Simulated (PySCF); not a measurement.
Computed with M06-2X/def2-TZVP // B3LYP-D3(BJ)/def2-TZVP in PySCF 2.14.0. Gas-phase values, no solvent. Excitations are Tamm–Dancoff values on a coarser integration grid. The basis has no diffuse functions, so Rydberg states are missing or too high.

Reference species (SMILES): `Cl/C=C(\C)Cl` (neutral, multiplicity 1).

```json
{
  "HOMO–LUMO gap": "8.91 eV",
  "S1–T1 gap (TDA)": "1.55 eV",
  "S1 excitation (TDA)": "5.90 eV"
}
```

Changed species: `CC=C(Cl)Cl`.

### Question
Predict the effect on the HOMO–LUMO gap, S1–T1 gap (TDA) and S1 excitation (TDA).

### Answer
the HOMO–LUMO gap goes up by 0.15 eV, to 9.06 eV; the S1–T1 gap (TDA) increases by 0.23 eV, to 1.78 eV; the S1 excitation (TDA) rises by 0.29 eV, to 6.19 eV.
